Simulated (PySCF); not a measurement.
Fe(Cp)(CO)2(Me) (C8H8FeO2), SMILES [CH3][Fe+](<-[C-]#[O+])<-[C-]#[O+].c1cc[cH-]c1 (of its parts, which are bonded in the computed structure), neutral, multiplicity 1.

Geometry: B3LYP-D3(BJ)/def2-SVP. The multiplicity is an assumed one; other spin states were not compared. The isomer is the one that the SMILES or the coordinates give; other isomers of the formula were not compared.

Method: r2SCAN/def2-SVP (PySCF).

Gas-phase values at a fixed geometry.

Problem. Estimate the frontier levels, gap, dipole moment and polarisability. (Estimate from the structure and the level; the computed values follow.)

Solution. 
```json
{
  "highest_occupied_level": "-5.37 eV",
  "lowest_empty_level": "-1.88 eV",
  "orbital_gap": "3.48 eV",
  "dipole_moment": "2.92 D",
  "quadrupole, principal values (traceless, Buckingham form, about the centre of nuclear charge)": "-5.24, 0.26, 4.98 D·Å",
  "mean_static_polarisability": "108.0 bohr³ (16.01 Å³)",
  "polarisability_principal_values": "96.4, 108.4, 119.2 bohr³"
}
```
